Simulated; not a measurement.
Input (RI-MP2/cc-pVTZ):
A basis named .json is the Basis Set Exchange file of that set.

Input:
```yaml
crystal:
  periodic: [false, false, false]
  atoms:
    - {symbol: F, position_ang: [-1.05585906, -0.76533422, -0.06923372]}
    - {symbol: O, position_ang: [0.75895965, 0.15060829, -1.57133207]}
    - {symbol: H, position_ang: [0.76047728, 1.02197646, -1.16283373]}
    - {symbol: H, position_ang: [0.01375699, -0.30736923, -1.04543384]}
    - {symbol: O, position_ang: [0.24135881, 0.57446761, 1.63692393]}
    - {symbol: H, position_ang: [1.10263810, 0.32849352, 1.28500004]}
    - {symbol: H, position_ang: [-0.37668857, 0.04430007, 1.02163606]}
basis:
  gaussian:
    orbitals: cc-pVTZ
    fitting: {mean_field: def2-universal-jkfit, correlation: cc-pVTZ-RIFIT.json}
total_charge: -1
magnetization: {spin_polarized: false}
correlation: {method: mp2, electrons: outside_noble_gas}
```

Output:

```
Functional definition: HF
integrals: 0.06 GiB planned
303 factors; integrals over basis functions are off by at most 9.1e-1 eV
363 factors; integrals over basis functions are off by at most 6.3e-1 eV
mean field: 0.25 GiB planned
mean field evaluation 1: about -6845.4146 eV, gradient 2.8e1 eV
mean field evaluation 2: about -6846.6290 eV, gradient 1.5e1 eV
mean field evaluation 4: about -6846.9487 eV, gradient 6.1e-1 eV
mean field evaluation 8: about -6846.9504 eV, gradient 2.1e-6 eV
mean field -6846.95037612 eV, -251.6207852928 hartree, gradient 2.1e-6 eV, S^2 0.000000; 0 other end points of the search recorded, 0 dependent functions left out
3 core orbitals not correlated
reference -6846.95037612 eV, -251.6207852928 hartree; 12, 12 occupied and 131, 131 virtual orbitals, 363 factors
second order -22.16086546 eV of doubles, -0.00000000 eV of singles
Total energy: -6869.11124159 eV, -252.4351820775 hartree
```

It need not be the lowest isomer of its formula.
